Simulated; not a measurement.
Isolated molecules relaxed with PBE0-D4/def2-TZVP; ΔE leaves out vibrations. CCSD(T)/CBS adds triple-zeta CCSD(T) − MP2 to the extrapolated MP2 energy (def2 sets, frozen cores). This one scheme is used for every species. DFT in def2-TZVPP. One conformer a species, not always the lowest.

Consider the ligand exchange at the Si–C bond: `F[SiH]([SiH3])[CH2][AlH2]` + H–F → `F[SiH](F)[SiH3]` + `[CH3][AlH2]`.

`F[SiH]([SiH3])[CH2][AlH2]`:

```xyz
13

F    -1.467   -0.040    2.473
Si   -0.828    0.455    1.085
Si    1.477    0.014    1.007
C    -1.382   -0.420   -0.426
Al    0.052   -0.083   -1.764
H    -1.062    1.919    0.993
H     1.701   -0.066   -0.506
H     1.874   -1.334    1.489
H     2.448    1.036    1.472
H    -1.423   -1.502   -0.263
H    -2.360   -0.080   -0.779
H     0.658   -1.315   -2.559
H     0.311    1.416   -2.222
```

H–F:

```xyz
2

F    -0.066   -0.070   -0.450
H     0.066    0.070    0.450
```

`F[SiH](F)[SiH3]`:

Z-matrix (Å, degrees):
```
Si
F 1 1.593
Si 1 2.342 2 109.5
F 1 1.593 2 107.0 3 118.6
H 1 1.482 2 107.3 3 -126.5
H 3 1.486 1 109.0 2 178.9
H 3 1.485 1 110.0 2 58.5
H 3 1.486 1 109.1 2 -61.9
```

`[CH3][AlH2]`:

Z-matrix (Å, degrees):
```
C
Al 1 1.950
H 1 1.093 2 112.5
H 1 1.093 2 112.6 3 123.1
H 1 1.097 2 109.5 3 -118.4
H 2 1.590 1 120.6 3 29.8
H 2 1.590 1 120.6 3 -151.5
```

Question: Is it downhill or uphill in electronic energy at CCSD(T)/CBS, and by how much? (Best estimate.)

Answer: the program gave: Downhill: ΔE = -1.20 eV.

Question: What do these levels give: r2SCAN-D4, ωB97X-V, B2PLYP, HF/def2-TZVPP, CCSD/def2-TZVPP, MP2/CBS(def2)? (An estimate is asked.)

Answer: Computed: r2SCAN-D4 -1.21, ωB97X-V -1.27, B2PLYP -1.40, HF/def2-TZVPP -1.73, CCSD/def2-TZVPP -1.30, MP2/CBS(def2) -1.18 eV.

Largest T1 diagnostic among the species: 0.013.

The D4 term adds +0.18 eV with B3LYP and +0.10 eV with PBE0; it sums over pairs of atoms, weighted by their polarisabilities, and B3LYP, whose exchange is more repulsive, gets the larger term. In def2-TZVPP, CCSD(T) changes the Hartree–Fock value by +0.50 eV (the triples alone add +0.08 eV) and MP2 changes it by +0.52 eV.

B3LYP here is the variant with VWN-RPA as its local correlation; programs differ in this.

Wall-clock times of runs on species here (2 to 13 atoms): PBE0-D4/def2-TZVPP single point (4 runs), 0.15 to 6 s each on 2 to 4 threads; r2SCAN-D4/def2-TZVPP single point (4 runs), 0.5 to 8.5 s each on 2 to 4 threads; wB97X-V/def2-TZVPP single point (4 runs), 0.4 to 14 s each on 2 to 4 threads; PBE0-D4/def2-TZVP relaxation (4 runs), 0.76 to 50 s each on 2 to 4 threads; PBE0-D4/def2-TZVP vibrational analysis (3 runs), 1.2 s to 1.9 min each on 2 threads; CCSD(T)/def2-TZVPP single point (4 runs), 0.25 s to 5.5 min each on 2 to 4 threads. The processor was Arm Neoverse V1 (where recorded). Some hosts were shared, and the program was a development build.
